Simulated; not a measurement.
Calculated with an electronic-structure code (gas phase, PBE0-D4/def2-TZVP geometries, no zero-point term in ΔE). CBS: MP2 limit from def2 TZ/QZ plus the TZ coupled-cluster correction, frozen cores. This one scheme is used for every species. DFT in def2-TZVPP. Each species was taken in one conformer, which may not be the lowest.

Reaction (formal exchange of groups at a B–S bond): `BSBS` + `CB[SiH3]` → `CB([SiH3])BS` + `BS`

CCSD(T)/CBS gives +51.5 kJ/mol.

Problem. Another level gave +47.0 kJ/mol. Which?
A. PBE/def2-TZVPP
B. MP2/def2-TZVPP
C. PBE0/def2-TZVPP
D. B2PLYP/def2-TZVPP

Solution. C. PBE0 47.0, MP2/def2-TZVPP 58.4, PBE 42.6, B2PLYP 52.3 kJ/mol.

Largest T1 diagnostic among the species: 0.015.

From PBE to PBE0 (25 % exact exchange), in def2-TZVPP and without D4, ΔE moves by +4.4 kJ/mol.

CCSD(T)/CBS has its own doubt, a few kJ/mol and more with outer-core shells, so smaller differences from it don't rank the levels.

Wall-clock times of runs on species here: PBE0-D4/def2-TZVP vibrational analysis (3 runs), 8 s to 1.8 min each. They ran on 2 threads of AMD EPYC 7R13 or Intel Xeon Platinum 8124M (where recorded). Some shared hosts; development build.
